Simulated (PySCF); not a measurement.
Level of theory: PySCF with B3LYP-D3(BJ)/def2-TZVP // BP86-D3(BJ)/def2-SVP. Isolated molecules, 0 K electronic values unless said otherwise. One relaxed conformer stands for a flexible species; it need not be the lowest. B3LYP has the VWN-RPA correlation part, as in Gaussian. 

Reference species: [Ti(OCH3)4] (neutral, multiplicity 1).

```json
{
 "charge on the central atom (Mulliken)": "1.56 e",
 "coordination_number": "4"
}
```

Changed species: [Mo(=O)(OCH3)4] (M = Mo, oxo; the reference has M = Ti).

### Question
Predict the effect on the charge on the central atom (Mulliken) and coordination number.

### Answer
the charge on the central atom (Mulliken) increases by 0.19 e, to 1.75 e; the coordination number rises by 1, to 5.
